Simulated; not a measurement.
```yaml
crystal:
  periodic: [false, false, false]
  atoms:
    - {symbol: F, position_ang: [0.817308, -0.712059, 2.178869]}
    - {symbol: B, position_ang: [0.841059, -0.658799, 0.654257]}
    - {symbol: F, position_ang: [1.950405, -1.456430, -0.024673]}
    - {symbol: N, position_ang: [0.778089, 1.026982, 0.052038]}
    - {symbol: B, position_ang: [-0.826039, 0.648090, -0.649185]}
    - {symbol: F, position_ang: [-1.937044, 1.447156, 0.025354]}
    - {symbol: F, position_ang: [-0.798348, 0.698420, -2.173819]}
    - {symbol: N, position_ang: [-0.764546, -1.036723, -0.044102]}
    - {symbol: H, position_ang: [0.761456, 1.817448, 0.865889]}
    - {symbol: H, position_ang: [1.577013, 1.284781, -0.711319]}
    - {symbol: H, position_ang: [-1.562682, -1.291720, 0.721028]}
    - {symbol: H, position_ang: [-0.750433, -1.828859, -0.856369]}
basis:
  gaussian: {orbitals: cc-pVTZ-DK}
magnetization: {spin_polarized: true, initial_magnetization: 1}
hamiltonian: {xc: {name: PBE0}}
scf: {lower_state_search: off}
```

```sh
$ dft run in.yaml --threads 4 --pin off --events-out ev --progress --plain --max-ram 11315MiB
```

Shortened log:

```
Error: a molecule whose nuclei and cores have a total charge of 64 cannot have a net charge of 0 together with 1 unpaired electrons
```

Task: Something in this input is off. What?

Result: The number of unpaired electrons doesn't fit the electron count. The input was rejected before any iteration.
